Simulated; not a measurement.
Results of a calculation; reference values are marked as such.
Sr, 38 electrons, occupied as [Kr] 5s2 (the NIST ground configuration). Level of theory: scalar-relativistic Kohn-Sham, exchange-only PBE, spin-polarised, spherical densities, finite nucleus; Fermi nuclear charge, rms radius 4.224 fm (a radial shooting solver on a logarithmic mesh with Libxc functionals).

Local quantities along the radius. ELF = 1/(1 + alpha^2) is the electron localisation function; alpha = (tau - tau_W)/tau_unif compares the Pauli kinetic energy density with that of the uniform gas (summed over spins); s = |grad rho|/(2 (3 pi^2)^(1/3) rho^(4/3)) is the reduced gradient; r v_xc is r times the local exchange-correlation potential of spin up (hartree bohr); 4 pi r^2 rho is in e/bohr. tau is taken from the large components.

| r (bohr) | ELF | alpha | s | r v_xc | 4 pi r^2 rho |
|---|---|---|---|---|---|
| 0.001317 | 1.000 | 0.02042 | 0.6189 | -0.09006 | 0.9697 |
| 0.0018 | 1.000 | 0.02041 | 0.5576 | -0.1029 | 1.702 |
| 0.002458 | 1.000 | 0.02104 | 0.5159 | -0.1216 | 2.949 |
| 0.003332 | 1.000 | 0.02244 | 0.4904 | -0.1462 | 4.948 |
| 0.004552 | 0.999 | 0.02506 | 0.4774 | -0.1793 | 8.212 |
| 0.006219 | 0.999 | 0.02959 | 0.4767 | -0.2213 | 13.18 |
| 0.008496 | 0.999 | 0.03751 | 0.4885 | -0.2724 | 20.19 |
| 0.01151 | 0.997 | 0.05169 | 0.5140 | -0.3300 | 28.82 |
| 0.01573 | 0.993 | 0.08098 | 0.5578 | -0.3935 | 38.24 |
| 0.02149 | 0.979 | 0.1480 | 0.6229 | -0.4541 | 45.51 |
| 0.02936 | 0.906 | 0.3216 | 0.7042 | -0.5011 | 47.42 |
| 0.03979 | 0.635 | 0.7587 | 0.7481 | -0.5273 | 43.68 |
| 0.05436 | 0.324 | 1.444 | 0.6054 | -0.5430 | 39.66 |
| 0.07426 | 0.388 | 1.256 | 0.3357 | -0.6221 | 43.83 |
| 0.1014 | 0.690 | 0.6706 | 0.3105 | -0.7796 | 54.62 |
| 0.1375 | 0.776 | 0.5379 | 0.4613 | -0.8698 | 56.18 |
| 0.1878 | 0.497 | 1.005 | 0.6077 | -0.8476 | 42.20 |
| 0.2566 | 0.272 | 1.635 | 0.3507 | -0.8263 | 33.38 |
| 0.3506 | 0.628 | 0.7704 | 0.2271 | -1.053 | 40.03 |
| 0.4751 | 0.779 | 0.5324 | 0.4406 | -1.144 | 37.76 |
| 0.6491 | 0.554 | 0.8979 | 0.7597 | -0.9963 | 20.26 |
| 0.8867 | 0.201 | 1.996 | 0.6795 | -0.8077 | 9.077 |
| 1.211 | 0.642 | 0.7465 | 0.4333 | -0.9107 | 7.453 |
| 1.655 | 0.805 | 0.4924 | 0.7739 | -0.8776 | 5.097 |
| 2.243 | 0.375 | 1.290 | 1.259 | -0.6930 | 2.036 |
| 3.064 | 0.129 | 2.595 | 1.065 | -0.5778 | 0.8091 |
| 4.186 | 0.800 | 0.4997 | 0.9663 | -0.5767 | 0.5456 |
| 5.719 | 0.998 | 0.04758 | 1.726 | -0.4802 | 0.2675 |
| 7.751 | 1.000 | 0.003783 | 3.464 | -0.4259 | 0.07071 |
| 10.59 | 1.000 | 0.0001735 | 9.342 | -0.3081 | 0.007771 |
| 14.47 | 1.000 | 4.051e-06 | 36.35 | -0.1184 | 0.0002612 |

On this mesh the ELF has minima near r = 0.064, 0.26, 0.89, 3.1 bohr, which separate the shells, and maxima near 0.0015 (1.00), 0.14 (0.78), 0.48 (0.78), 1.7 (0.80).

The calculation behind this took 0.21 s of wall time on one thread (processor not recorded).
